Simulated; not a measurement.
C2H6GaNSi (`C/N=[C]1/[SiH2][GaH]1`). Charge 0, multiplicity 1. Correlated methods include outer-core shells of Ga, which these sets cover unevenly. Scalar relativity is left out up to krypton.

```xyz
11

C     1.553   -0.289    1.295
N     0.729    0.694    0.643
C    -0.311    0.365    0.032
Si   -1.645    1.071   -1.094
Ga   -0.803   -1.128   -1.293
H     1.607   -0.052    2.361
H     2.572   -0.223    0.904
H     1.170   -1.311    1.163
H    -1.711    2.446   -1.689
H    -2.864    0.829   -0.266
H    -0.298   -2.402   -2.055
```

Give the diagnostics of a CCSD(T)/def2-TZVPP run (frozen core, the Gaussian-basis code of the program). (Estimate.)

Computed: T1 = 0.0182, largest single amplitude 0.052, largest double 0.032, (T) share of the correlation energy 4.8 %, 14 CCSD cycles. The RHF solution is unstable towards an unrestricted one. T1 lies under the customary mark of 0.02 for closed shells.
